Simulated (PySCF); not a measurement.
Isomers of C3H3F2NSi. Theory: TDDFT wB97X-D/def2-SVPD, vertical, gas phase, core orbitals frozen in the response in PySCF 2.14.0, density-fitted response routines. Geometries: GFN2-xTB; one conformer of each isolated species. Triplets are in the Tamm–Dancoff approximation.

Question: Rank by computed HOMO–LUMO gap, lowest first.
A. `N#C[C@@]1(F)[SiH2][C@@H]1F`
B. `N#C/C(F)=C(\F)[SiH3]`
C. `N#C/C=C/[SiH](F)F`
D. `FC(=C([SiH3])C#N)F`

Answer: B (9.66 eV), C (9.97 eV), A (10.17 eV), D (10.34 eV).

```json
{"SMILES": "N#C/C(F)=C(\\F)[SiH3]", "gap (eV)": "9.66", "S1 (eV)": "5.82", "first f ≥ 0.01 (nm)": "212", "HOMO (eV)": "-10.03", "LUMO (eV)": "-0.37", "S1 mainly": "H→L+1 (93%)"}
{"SMILES": "N#C/C=C/[SiH](F)F", "gap (eV)": "9.97", "S1 (eV)": "6.07", "first f ≥ 0.01 (nm)": "204", "HOMO (eV)": "-10.81", "LUMO (eV)": "-0.84", "S1 mainly": "H-1→L (82%)"}
{"SMILES": "N#C[C@@]1(F)[SiH2][C@@H]1F", "gap (eV)": "10.17", "S1 (eV)": "5.29", "first f ≥ 0.01 (nm)": "200", "HOMO (eV)": "-9.81", "LUMO (eV)": "0.36", "S1 mainly": "H→L (52%)"}
{"SMILES": "N#CC([SiH3])=C(F)F", "gap (eV)": "10.34", "S1 (eV)": "6.44", "first f ≥ 0.01 (nm)": "193", "HOMO (eV)": "-10.20", "LUMO (eV)": "0.14", "S1 mainly": "H→L (85%)"}
```

H and L stand for HOMO and LUMO.

- `N#C/C(F)=C(\F)[SiH3]`: Löwdin shares by element: HOMO carbon 50% or more, nitrogen 14%, fluorine 12% or more (atoms not listed hold the other 25%); LUMO carbon 61%, nitrogen 16% (atoms not listed hold the other 24%).
- `N#C/C=C/[SiH](F)F`: Löwdin shares by element: HOMO carbon 68%, nitrogen 24%; LUMO carbon 68%, nitrogen 13% (atoms not listed hold the other 19%).
- `N#C[C@@]1(F)[SiH2][C@@H]1F`: Löwdin shares by element: HOMO carbon 36% or more, silicon 24%, fluorine 10% or more (atoms not listed hold the other 30%); LUMO silicon 31%, carbon 27% or more, nitrogen 12% (atoms not listed hold the other 30%).
- `N#CC([SiH3])=C(F)F`: Löwdin shares by element: HOMO carbon 58%, nitrogen 20% (atoms not listed hold the other 21%); LUMO carbon 63%, nitrogen 13% (atoms not listed hold the other 24%).

Time and hardware: 4 timed runs behind this (TDDFT wB97X-D/def2-SVPD; inputs of 10 atoms) needed 28 to 35 s of wall time each, on one thread of Arm Neoverse V1 or Intel Xeon Platinum 8259CL. The hosts were shared, so the times are rough.
